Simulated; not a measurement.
Starting geometry of a relaxation: [H8NSi3]+ (intended: bonds 8 H–Si, 3 N–Si), torsions set: Si3-N2-Si4-H10 = 120 deg, Si4-N2-Si3-H7 = 180 deg.

```xyz
12

Si    -1.6174     0.9533    -0.0769
N     -0.1853     0.1022    -0.0104
Si    -0.1125    -1.7239    -0.1037
Si     1.4334     0.9403     0.1616
H     -2.1380     1.4242    -1.3485
H     -2.3727     1.2615     1.1290
H     -1.5017    -2.1302    -0.2344
H      0.4867    -2.0851     1.1799
H      0.7298    -2.0062    -1.2558
H      1.5296     1.7999    -1.0100
H      2.3658    -0.1832     0.1341
H      1.3821     1.6474     1.4353
```
Charge +1, spin multiplicity 1.

**Question.** What does the optimisation end at, by PBE0/def2-TZVP, restricted?

**Answer.** After 15 energy evaluations the energy has fallen by 18.6 kcal/mol and it rearranges. Against the intended bonding: Newly counted as bonds: Si1–Si3 (3.07 → 2.44 Å), Si1–H7 (3.09 → 1.68 Å). The end point (C1): minimum.

Final geometry:
```xyz
12

Si    -1.5372     0.4251    -0.1139
N      0.1400     0.1355     0.0271
Si    -0.1093    -1.5526    -0.0528
Si     1.6125     1.1271     0.1703
H     -2.0750     0.8647    -1.4128
H     -2.3050     0.7763     1.0930
H     -1.7532    -1.2385    -0.1906
H     -0.0547    -2.3428     1.1889
H      0.1752    -2.2544    -1.3160
H      1.6093     2.0849    -0.9551
H      2.7277     0.1587     0.0854
H      1.5695     1.8162     1.4768
```

The intended structure (bonds 8 H–Si, 3 N–Si) lies 0.23 kcal/mol higher at this level. Bonds are judged by distance (1.2 times the sum of covalent radii, 1.32 for bridging hydrogen, 1.5 where pieces are held stiffly; atoms across a flat four-ring of two O, N, S or halogen bridges, and doubly bridged s-block atoms, are not joined).
